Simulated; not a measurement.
Reactions of ClH3OSn, SMILES `[OH][SnH2][Cl]`.

Gas-phase electronic energies from the program, PBE0-D4/def2-TZVP geometries. CBS: MP2 limit from def2 TZ/QZ plus the TZ coupled-cluster correction, frozen cores. This one scheme is used for every species. DFT in def2-TZVPP. No spin–orbit coupling; open shells (•) take unrestricted orbitals. Elements past krypton have def2 core potentials. For Br, Se, Sn outer-core shells are correlated without core-valence functions, which leaves a few kJ/mol of doubt a bond. Scalar relativity is left out up to krypton. One conformer a species, not always the lowest.

```
                                                  reaction  CCSD(T)/CBS(def2) (kcal/mol)
    `[OH][SnH2][Cl]` + `N=C=O` → `O=C=[N][SnH2][Cl]` + H₂O                             ?
`[OH][SnH2][Cl]` + `O[SiH3]` → `[SiH3][O][SnH2][Cl]` + H₂O                          -5.4
         `[OH][SnH2][Cl]` + H₂Se → `[Cl][SnH2][SeH]` + H₂O                         -14.7
           `[OH][SnH2][Cl]` + HBr → `[OH][SnH2][Br]` + HCl                             ?
       `[OH][SnH2][Cl]` + `[OH]`• → `[OH][SnH][Cl]`• + H₂O                         -48.4
    `[OH][SnH2][Cl]` + `[SiH3]`• → `[OH][SnH][Cl]`• + SiH₄                         -19.1
       `[OH][SnH2][Cl]` + CH₃NH₂ → `C[NH][SnH2][OH]` + HCl                          22.7
```

(1) Fill in the missing values. (Best estimate.)

Largest T1 diagnostic: 0.018, for `N=C=O`.

Results:

(1) Computed: `[OH][SnH2][Cl]` + `N=C=O` → `O=C=[N][SnH2][Cl]` + H₂O: -6.7 kcal/mol; `[OH][SnH2][Cl]` + HBr → `[OH][SnH2][Br]` + HCl: -3.6 kcal/mol.

Wall-clock times of runs on species here (2 to 11 atoms): PBE0-D4/def2-TZVPP single point (17 runs), 0.2 to 3.7 s each; CCSD(T)/def2-TZVPP single point (17 runs), 0.25 s to 3 min each; PBE0-D4/def2-TZVP relaxation (17 runs), 0.65 to 40 s each; PBE0-D4/def2-TZVP vibrational analysis (16 runs), 0.8 s to 1.7 min each. They ran on 2 to 4 threads of various AMD EPYC, Arm Neoverse and Intel Xeon processors (where recorded). Some hosts were shared, and the program was a development build.
